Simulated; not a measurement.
Br2+, configuration [Ar] 3d10 4s2 4p2.75 4d0.25 (fractional occupations, a model configuration). Calculated with a radial shooting solver on a logarithmic mesh with Libxc functionals: Dirac Kohn-Sham, BLYP, spin-unpolarised, spherical densities, point nucleus; open shells fill j = l - 1/2 first.

X-ray form factor f0, the Fourier transform of the density (f0(0) = 33):

| sin(theta)/lambda (1/angstrom) | f0 (electrons) |
|---|---|
| 0.05 | 32.528 |
| 0.1 | 31.257 |
| 0.15 | 29.509 |
| 0.2 | 27.595 |
| 0.25 | 25.718 |
| 0.3 | 23.974 |
| 0.4 | 20.917 |
| 0.5 | 18.276 |
| 0.6 | 15.911 |
| 0.8 | 11.994 |
| 1 | 9.286 |
| 1.25 | 7.305 |
| 1.5 | 6.227 |
| 2 | 4.927 |

The calculation behind this needed 0.19 s of wall time on one thread (processor not recorded).
